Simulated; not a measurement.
Species: Zn II. Configuration: [Ne] 3s2 3p5 3d10 4s1 5s1 (not the ground configuration). Calculated with a radial shooting solver on a logarithmic mesh with Libxc functionals: scalar-relativistic Kohn-Sham, BLYP, spin-unpolarised, spherical densities, point nucleus.

Radial electron density D(r) = 4 pi r^2 rho(r):

r (bohr),D(r) (e/bohr)
0.004658,4.243
0.005422,5.452
0.006262,6.866
0.007232,8.579
0.008419,10.75
0.009723,13.17
0.01123,15.94
0.01307,19.20
0.0151,22.54
0.01744,25.98
0.0203,29.51
0.02344,32.49
0.02707,34.84
0.03152,36.32
0.0364,36.59
0.04204,35.73
0.04894,33.84
0.05652,31.64
0.06527,29.77
0.07599,28.99
0.08775,29.97
0.1013,32.66
0.118,36.64
0.1363,40.16
0.1574,41.88
0.1832,40.53
0.2116,36.18
0.2443,30.04
0.2844,23.87
0.3285,20.32
0.3794,19.78
0.4417,21.58
0.5101,23.57
0.5891,23.98
0.6858,21.87
0.792,17.96
0.9146,13.36
1.065,8.945
1.23,5.774
1.42,3.643
1.653,2.250
1.909,1.432
2.205,0.8869
2.567,0.5043
2.965,0.2938
3.424,0.2111
3.986,0.2197
4.603,0.2563
5.316,0.2561
6.189,0.2003
7.148,0.1235
8.255,0.05868
9.61,0.01972
11.1,0.005127
12.82,0.0009499
14.92,0.0001062

D(r) has 4 maxima, at r = 0.0350, 0.160, 0.561, 4.95 bohr, and minima at 0.0754, 0.362, 3.62 bohr, inside which lie 2.10, 10.98, 28.06 electrons.

Cost: the calculation behind this took 0.14 s (wall time) on one thread (processor not recorded).
